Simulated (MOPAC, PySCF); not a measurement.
CHNOSi, SMILES `[C-]#[N+][Si]O` (lower singlet), neutral singlet in the gas phase. This singlet lies 2.52 eV below the relaxed triplet at the level frozen-core CCSD(T)/cc-pVTZ // PBE0-D3(BJ)/def2-TZVP (unnamed code).

Cartesian coordinates (Å):
```xyz
5

C      2.1071    -0.5369     0.1126
N      1.0739     0.0088    -0.0214
Si    -0.2703     1.1470    -0.3151
O     -1.5300     0.1488    -0.0145
H     -1.3808    -0.7677     0.2384
```
Charge 0, spin multiplicity 1.

All levels are single points at this geometry (PBE0-D3(BJ)/def2-TZVP); Pople sets use spherical d functions. Orbital energies aren't observables, and empty levels follow the basis.

M06-2X/6-31G* in PySCF gives HOMO (eV) = -8.85.

### Question
Estimate the HOMO (eV) from each of these levels: PBE0-D3(BJ)/def2-TZVP in PySCF; B3LYP/6-311+G** in PySCF; PBE/6-31G* in PySCF; AM1 in MOPAC; PM7 in MOPAC.

### Answer

```json
[
 {"level": "PBE0-D3(BJ)/def2-TZVP in PySCF", "HOMO (eV)": "-8.00"},
 {"level": "B3LYP/6-311+G** in PySCF", "HOMO (eV)": "-7.91"},
 {"level": "PBE/6-31G* in PySCF", "HOMO (eV)": "-6.54"},
 {"level": "AM1 in MOPAC", "HOMO (eV)": "-8.35"},
 {"level": "PM7 in MOPAC", "HOMO (eV)": "-10.84"}
]
```
